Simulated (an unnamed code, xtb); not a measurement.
# C7H4FN: 5 structures ranked

5 gas-phase structures of C7H4FN, from a drawn sample of its isomers (lower ones may exist). Each was relaxed with GFN2-xTB:

A. `N#C/C=C1/C=CC(F)=C1`, a singlet
B. `C#Cc1cccc(F)n1`, a singlet
C. `N#Cc1ccccc1F`, a singlet
D. `C#Cc1ccc(F)nc1`, a singlet
E. `C#Cc1cc(F)ccn1`, a singlet

Task: Make a reasoned guess at their ranking by r2SCAN-D4/def2-SVP single-point energy.

Result: Calculated order at r2SCAN-D4/def2-SVP: C (0.0), D (31.6), B (32.6), A (35.7), E (38.5) kcal/mol.

Energies above the lowest of each column, in kcal/mol; the last columns are at B3LYP/def2-SVP geometries and were run for some of them only (a dash: not run or not comparable):

| structure | GFN2-xTB | HF/STO-3G | r2SCAN-D4/def2-SVP | B3LYP/def2-SVP | CCSD(T)/def2-SVP + ΔMP2/def2-TZVPP |
| --- | --- | --- | --- | --- | --- |
| C | 0.0 | 0.0 | 0.0 | 0.0 | 0.0 |
| D | 15.4 | 46.3 | 31.6 | 31.5 | 33.0 |
| B | 16.2 | 47.5 | 32.6 | 32.6 | 34.0 |
| A | 29.9 | 43.0 | 35.7 | – | – |
| E | 18.0 | 50.4 | 38.5 | – | – |

Every level run on C puts it lowest or level with the lowest. Frequencies (GFN2-xTB) were run for B, C, D alone. ΔMP2 is the change of the MP2 energy from the smaller to the larger basis.

Over these structures GFN2-xTB departs from r2SCAN-D4/def2-SVP by 7.1 kcal/mol on average once a common shift is removed. The r2SCAN-D4/def2-SVP energy: about 0.7 s on a shared host (unnamed code).

Hardware for the timed runs behind this: 4 threads of AMD EPYC 9R45 (Zen 5). The machines were shared, and the unnamed code was a development build.
